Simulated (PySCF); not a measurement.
Lowest empty level (eV) of eight compounds of closed-shell metals: PBE beside B3LYP, computed with PySCF for isolated molecules in the bases named; differences from unrounded values. The eight are the first of their class met in an unordered collection, after screening for sound electronic states; none was chosen by its value. Each molecule has one DFT geometry for both levels.

| molecule | basis | B3LYP |
|---|---|---|
| Ga(H)2(Me)(PH3) (CH8GaP), SMILES P.[CH3][GaH2] (of its parts, which are bonded in the computed structure), neutral, multiplicity 1 | def2-TZVP | -0.38 |
| Ga(F)(Br)(NH2) (BrFGaH2N), SMILES [NH2][Ga]([F])[Br] | def2-TZVP | -1.62 |
| Al(F)3(MeCN) (C2H3AlF3N), SMILES CC#N.[F][Al]([F])[F] (of its parts, which are bonded in the computed structure), neutral, multiplicity 1 | def2-TZVP | -1.66 |
| Ga(F)2(Cl)(NH3) (ClF2GaH3N), SMILES N.[F][Ga]([F])[Cl] (of its parts, which are bonded in the computed structure), neutral, multiplicity 1 | def2-TZVP | -1.10 |
| Al(Me)(SH)2 (CH5AlS2), SMILES [SH][Al]([SH])[CH3] | def2-TZVP | -0.75 |
| Al(OH)(SiH3)2 (AlH₇OSi₂), SMILES [OH][Al]([SiH3])[SiH3] | def2-TZVP | -1.93 |
| Ga(CF3)(H)2 (CH2F3Ga), SMILES F[C](F)(F)[GaH2] | def2-TZVP | -2.57 |
| Al(All)(Cl)(F) (C₃H₅AlClF), SMILES [Cl][Al]([F])[CH2]C=C | def2-TZVP | -1.41 |

Question: Estimate the PBE values and say how PBE differs from B3LYP over the set. (The exact figures need the calculation; the answer reports its results.)

Answer: 
```csv
molecule,PBE,difference
"Ga(H)2(Me)(PH3) (CH8GaP), SMILES P.[CH3][GaH2] (of its parts, which are bonded in the computed structure), neutral, multiplicity 1",-1.04,-0.66
"Ga(F)(Br)(NH2) (BrFGaH2N), SMILES [NH2][Ga]([F])[Br]",-2.21,-0.59
"Al(F)3(MeCN) (C2H3AlF3N), SMILES CC#N.[F][Al]([F])[F] (of its parts, which are bonded in the computed structure), neutral, multiplicity 1",-2.46,-0.80
"Ga(F)2(Cl)(NH3) (ClF2GaH3N), SMILES N.[F][Ga]([F])[Cl] (of its parts, which are bonded in the computed structure), neutral, multiplicity 1",-1.60,-0.50
"Al(Me)(SH)2 (CH5AlS2), SMILES [SH][Al]([SH])[CH3]",-1.33,-0.58
"Al(OH)(SiH3)2 (AlH₇OSi₂), SMILES [OH][Al]([SiH3])[SiH3]",-2.50,-0.58
"Ga(CF3)(H)2 (CH2F3Ga), SMILES F[C](F)(F)[GaH2]",-3.05,-0.48
"Al(All)(Cl)(F) (C₃H₅AlClF), SMILES [Cl][Al]([F])[CH2]C=C",-2.11,-0.71
```
PBE lies below B3LYP in 8 and above it in 0 of the eight; the mean signed difference is -0.61 and the largest -0.80 eV.
